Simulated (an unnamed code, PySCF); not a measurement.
ReO3(CN) in two programs

ReO3(CN) (singlet), relaxed with PySCF 2.14.0, RKS B3LYP, Re def2-SVP with ECP60, O def2-SVP, C def2-SVP, N def2-SVP; non-relativistic Hamiltonian with scalar-relativistic core potentials where named; density fitting; no spin-orbit coupling:

```xyz
6

Re    0.0000   -0.0954   -0.2385
O     1.4044    0.0788   -1.1862
O     0.0000    0.9990    1.0667
O    -1.4044    0.0788   -1.1862
C     0.0000   -2.0018    0.5383
N     0.0000   -3.0789    0.9797
```

There the HOMO–LUMO gap is 5.78 eV. 

The same geometry by the unnamed code (PBE, PAW, a periodic box with 9 Å of vacuum):

| spin-orbit coupling | gap (eV) | largest force component (eV/Å) |
| --- | --- | --- |
| without | 3.80 | 0.67 |

(1) What does the run with spin-orbit coupling give?

The spin-orbit runs use fully relativistic datasets of their own, so changes of a few hundredths of an eV needn't come from the coupling.

The two programs differ in functional, so their gaps don't test each other.

Answers

(1) gap (eV): 3.67, largest force component (eV/Å): 0.71. It took 15 s on 2 threads of Intel(R) Xeon(R) 6975P-C (Granite Rapids) (shared host), peak memory 2.2 GiB.
